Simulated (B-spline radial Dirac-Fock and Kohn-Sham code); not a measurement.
Radiative decay of the 3d5/2 hole in Cm

System: the Cm atom, [Rn] 5f7 6d1 7s2.

These are calculated numbers from a B-spline atomic structure program; the model is independent-particle radiative and Coulomb Auger rates from relativistic LDA hole-state orbitals, with Dirac-Fock energies.

```tsv
line	multipole	energy (eV)	width (meV)	share (%)
Mζ1 (M5-N3)	E1	2798.6	5.78	2.61
Mα2 (M5-N6)	E1	3523.7	9.90	4.47
Mα1 (M5-N7)	E1	3537.7	194	87.5
M5-O3	E1	3770.0	1.39	0.627
M5-P3	E1	3993.5	0.222	0.100
M5-O6	E1	4010.2	0.507	0.228
M5-O7	E1	4011.6	9.82	4.43
```

The listed lines hold 100.0 % of the radiative rate. The radiative width is 0.222 eV in the length form and 0.222 eV in the velocity form; the two differ because the transition energies are not eigenvalue differences of the potential that gave the orbitals.
